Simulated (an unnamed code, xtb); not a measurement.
**C5H9NSi2: 4 structures ranked**

4 gas-phase structures of C5H9NSi2, from a drawn sample of its isomers (lower ones may exist). Each was relaxed with GFN2-xTB; where two conformers were screened, the lower at r2SCAN-D4/def2-SVP is listed:

A. `C#CC1=C(C)[SiH2]N1[SiH3]`, a singlet
B. `N#C[C@H]1[SiH2]C=CC[SiH2]1`, a singlet
C. `[SiH3][SiH2]c1cccnc1`, a singlet
D. `C#CC1=C[SiH2]N([SiH3])C1`, a singlet

**Question.** Make a reasoned guess at their ranking by r2SCAN-D4/def2-SVP single-point energy.

**Answer.** Calculated order at r2SCAN-D4/def2-SVP: C (0.0), B (4.1), D (28.5), A (45.5) kcal/mol. CCSD(T)/def2-SVP + ΔMP2/def2-TZVPP after further relaxation puts B lowest instead.

Energies above the lowest of each column, in kcal/mol; the last columns are at B3LYP/def2-SVP geometries and were run for some of them only (a dash: not run or not comparable):

```csv
structure,GFN2-xTB,HF/STO-3G,r2SCAN-D4/def2-SVP,B3LYP/def2-SVP,CCSD(T)/def2-SVP + ΔMP2/def2-TZVPP
C,0.0,13.1,0.0,0.0,6.6
B,25.6,0.0,4.1,6.3,0.0
D,3.8,45.4,28.5,26.6,21.6
A,16.9,70.8,45.5,–,–
```

CCSD(T)/def2-SVP + ΔMP2/def2-TZVPP puts B lowest of those it was run on; GFN2-xTB picks C, r2SCAN-D4/def2-SVP picks C, B3LYP/def2-SVP picks C. CCSD(T)/def2-SVP + ΔMP2/def2-TZVPP orders those it was run on as B (0.0), C (6.6), D (21.6) kcal/mol. Flexible structures stand in one conformer each, not always the lowest. Frequencies (GFN2-xTB) were run for B, C, D alone. The ΔMP2 step shifts differences by up to 5.5 kcal/mol, which makes them less sure. ΔMP2 is the change of the MP2 energy from the smaller to the larger basis.

Over these structures GFN2-xTB departs from r2SCAN-D4/def2-SVP by 18.7 kcal/mol on average once a common shift is removed. The r2SCAN-D4/def2-SVP energy: about 3.1 s on a shared host (unnamed code).

Hardware used for the timed run behind this: 4 threads of Arm Neoverse V1. The machine was shared with other jobs.
